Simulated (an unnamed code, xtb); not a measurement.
One start, two levels: C2H6Cl2Si2 (intended: SMILES Cl[C@H]1[SiH2]C[Si@@H]1Cl), bond Si5-Cl6 stretched by 0.5 A.

```xyz
12

Cl    -2.5545    -0.5811    -0.5553
C     -0.7906    -0.8062    -0.5324
Si     0.0906     0.6826    -1.2355
C      0.7706     0.9337     0.4858
Si    -0.1020    -0.5614     1.1849
Cl     1.5761    -2.4368     1.8134
H     -0.4651    -1.7592    -0.9976
H      1.1391     0.3029    -2.1934
H     -0.8315     1.7580    -1.6302
H      0.4056     1.8767     0.9416
H      1.8744     0.8264     0.5168
H     -1.1128    -0.2357     2.2020
```
Charge 0, spin multiplicity 1.

With GFN2-xTB as run in xtb 6.7.1 the first stationary point (minimum) lies 32.5 kcal/mol below the start; the intended bonds are there; point group C1.

What does PBE0/def2-TZVP, restricted (unnamed code) give from the same start?

The same ring, but not at once a minimum: the first stationary point (first-order saddle, 44i cm⁻¹; C1) lies 37.5 kcal/mol below the start; after following the imaginary mode down by a further 0.73 kcal/mol, it reaches a minimum with the intended bonds; point group C1. Si3 and Si5 face each other across the four-membered ring, close enough to pass the distance criterion below, but this contact is not a new bond.
Bonds (Å): Cl1–C2 1.769, C2–Si3 1.910, C2–Si5 1.890, C2–H7 1.095, Si3–C4 1.896, Si3···Si5 2.612 (across the ring), Si3–H8 1.486, Si3–H9 1.484, C4–Si5 1.878, C4–H10 1.089, C4–H11 1.093, Si5–Cl6 2.055, Si5–H12 1.481; angles (°): Cl1–C2–Si3 121.3, Cl1–C2–Si5 120.7, Cl1–C2–H7 108.3, Si3–C2–Si5 86.9, Si3–C2–H7 108.6, Si5–C2–H7 109.4, C2–Si3–C4 89.0, C2–Si3–Si5 46.3, C2–Si3–H8 115.5, C2–Si3–H9 111.3, C4–Si3–Si5 45.9, C4–Si3–H8 116.5, C4–Si3–H9 112.7, Si5–Si3–H8 141.4 (the first ones only).  Bonds are judged by distance (1.2 times the sum of covalent radii, 1.32 for bridging hydrogen, 1.5 where pieces are held stiffly; atoms across a flat four-ring of two O, N, S or halogen bridges, and doubly bridged s-block atoms, are not joined).
